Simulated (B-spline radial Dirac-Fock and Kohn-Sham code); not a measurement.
**Elastic scattering of 378 eV positrons by atomic nobelium**

These are calculated numbers from an atomic code on a B-spline grid; the model is relativistic (Dirac) partial waves in the static field of the Dirac-Fock atom, without polarisation or absorption potentials.

```csv
θ (°),dσ/dΩ (a₀²/sr)
0,173
10,33.6
20,5.56
30,1.80
40,0.919
50,0.556
60,0.367
70,0.261
80,0.196
90,0.154
100,0.125
110,0.106
120,0.0915
130,0.0813
140,0.0740
150,0.0689
160,0.0655
170,0.0635
180,0.0629
```

**Question.** What integrated cross sections go with this distribution?

**Answer.** The total elastic cross section is 15.6 a₀², the first transport cross section 2.15 a₀² and the second, weighted with (3/2) sin²θ, 3.69 a₀². The mean deflection is ⟨1 − cos θ⟩ = 0.138, and 3.9 % of the collisions scatter beyond 90°.

Phase shifts modulo π (rad) for κ = −1 to −5: -1.034, 0.170, 1.050, -1.469, -1.039.
